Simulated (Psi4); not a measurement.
Psi4 input (wB97X-D/6-311+G**):

```
memory 1500 MB

molecule {
0 1
F    -1.24266700    0.45784600   -0.84355100
C    -0.34057500    0.08116400    0.06912800
F    -1.01240300   -0.28696500    1.16538200
C     0.91024800    0.91430600    0.23464600
C     1.56088100   -0.14473100   -0.23256800
O     0.47768900   -1.01079200   -0.42950300
H     1.12676500    1.90769400    0.57812600
H     2.56403300   -0.46371600   -0.46581300
symmetry c1
no_reorient
no_com
}

set {
  basis 6-311+G**
  reference rks
  scf_type df
  df_basis_scf def2-universal-jkfit
  dft_radial_points 99
  dft_spherical_points 590
  e_convergence 1e-8
  d_convergence 1e-7
  maxiter 150
}

e = energy('wb97x-d')
print_out(f'\nFINAL {e:.10f} DIPOLE {variable("CURRENT DIPOLE")[0]:.6f} {variable("CURRENT DIPOLE")[1]:.6f} {variable("CURRENT DIPOLE")[2]:.6f}\n')
```

From the output:

```
     123A      4.074897   124A      4.100760   125A      4.111111
     126A      4.222272   127A      4.310869   128A      4.771672
     129A      4.992240   130A      5.126625   131A      5.538096
     132A      5.638854   133A      6.381541   134A      6.453575
     135A      6.462251   136A      6.487134   137A      6.716121
     138A      6.857676   139A     23.663675   140A     23.779401
     141A     24.448062   142A     50.056150   143A     66.895278
     144A     66.923832

    Final Occupation by Irrep:
              A
    DOCC [    23 ]
    NA   [    23 ]
    NB   [    23 ]

  @DF-RKS Final Energy:  -390.35465065863207

   => Energetics <=

    Nuclear Repulsion Energy =            243.2221738237247166
    One-Electron Energy =               -1019.6932074591860555
    Two-Electron Energy =                 418.7380038400136755
    DFT Exchange-Correlation Energy =     -32.6198495283063679
    Empirical Dispersion Energy =          -0.0017713348779875
    VV10 Nonlocal Energy =                  0.0000000000000000
    Total Energy =                       -390.3546506586320675

Computation Completed

Properties will be evaluated at   0.000000,   0.000000,   0.000000 [a0]

Properties computed using the SCF density matrix

 Multipole Moments:

 ------------------------------------------------------------------------------------
     Multipole            Electronic (a.u.)      Nuclear  (a.u.)        Total (a.u.)
 ------------------------------------------------------------------------------------

 L = 1.  Multiply by 2.5417464519 to convert [e a0] to [Debye]
 Dipole X            :          1.0668207            0.0000076            1.0668282
 Dipole Y            :          0.5631497            0.0000094            0.5631592
 Dipole Z            :          0.0865007            0.0000076            0.0865082
 Magnitude           :                                                    1.2094439

 ------------------------------------------------------------------------------------

FINAL -390.3546506586 DIPOLE 1.066828 0.563159 0.086508

*** Psi4 exiting successfully. Buy a developer a beer!
```

The geometry given is a B3LYP-D3(BJ)/def2-TZVP minimum.
